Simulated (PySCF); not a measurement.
# C₆ coefficients of unlike pairs at r2SCAN0

Calculated with PySCF 2.14 from the dipole response of each species, C₆(A,B) = (3/π) ∫ α_A(iu) α_B(iu) du, in atomic units, from isotropic polarisabilities. For ions this is the dispersion term alone; charge-induced terms of lower order in 1/R come first.

```csv
species,configuration,basis,relativity,α (bohr³),C₆ (like pair)
Si³⁺,[Ne] 3s1 (2S),"aug-cc-pV(T+d)Z with one added diffuse shell each of s, p, d, f type (7s6p5d3f)",none,7.544,14.81
Ra⁺,[Rn] 7s1 (2S),aug-cc-pVDZ-X2C (9s8p6d1f),spin-free X2C,119.6,1421
B²⁺,[He] 2s1 (2S),def2-TZVPPD (6s3p3d1f),none,8.459,12.46
O,[He] 2s2 2p4 (3P),aug-cc-pVTZ-DK (5s4p3d2f),spin-free X2C,5.038,15.46
```

Problem. Estimate C₆ for B²⁺ with Ra⁺.

Solution. The integral gives 129.8. The combination rule 2 C_A C_B / (C_A α_B/α_A + C_B α_A/α_B) gives 128.0 and the geometric mean 133.1.

No spin-orbit coupling is included.

The other pairs:

```tsv
pair	C₆
Ra⁺, Si³⁺	134.8
O, Ra⁺	114.7
O, Si³⁺	13.94
B²⁺, Si³⁺	13.33
O, B²⁺	11.69
```
